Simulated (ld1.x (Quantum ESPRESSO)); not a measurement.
## Pseudopotential generation for U: ultrasoft, PBEsol, scalar-relativistic.

U (Z = 92), ultrasoft, made with ld1.x (Quantum ESPRESSO) 7.5 (PBEsol, scalar-relativistic). Core [Xe] 4f14 5d10 6s2, reference 5f3 6p6 6d1 7s2 7p0. Waves: 7s (bound): rcut 2.05, rcutus 2.85 bohr; 7s channel at 3.95 Ry: rcut 2.05, rcutus 2.85 bohr; 6p (bound): rcut 3.45, rcutus 3.80 bohr; 7p (bound, empty): rcut 3.45, rcutus 3.80 bohr; 6d (bound): rcut 2.60, rcutus 2.85 bohr; 6d channel at 0.3 Ry: rcut 2.60, rcutus 2.85 bohr; 5f (bound): rcut 0.85, rcutus 1.20 bohr; 5f channel at 3.9 Ry: rcut 0.85, rcutus 1.20 bohr. Local part: all-electron potential smoothed inside 2.40 bohr (lloc = -2). Core correction: none. Augmentation charge: built from norm-conserving waves at rcut, not smoothed further.

All-electron outer shells of the reference configuration (PBEsol, scalar-relativistic, ld1.x):

```csv
shell,level (eV),outermost node (bohr),outermost maximum (bohr)
5d,-98.94,0.43,0.80
6s,-47.92,0.78,1.35
6p,-23.26,0.89,1.61
7s,-4.27,1.75,3.46
5f,-3.36,0.44,1.07
6d,-2.35,1.07,2.41
7p,-1.13,2.22,4.91
```

Task: Does the generator finish with these settings?

Result: No. ld1.x (Quantum ESPRESSO) 7.5 stopped with "run_pseudo: Errors in PS-KS equation": the pseudo-atom solver did not find the valence states with the expected number of nodes, which is the usual sign of a ghost state. Before that it printed "Warning: n=1, l=0 expected 0 nodes, found 1".

The calculation behind this lasted 0.74 s of wall time on one thread (processor not recorded).
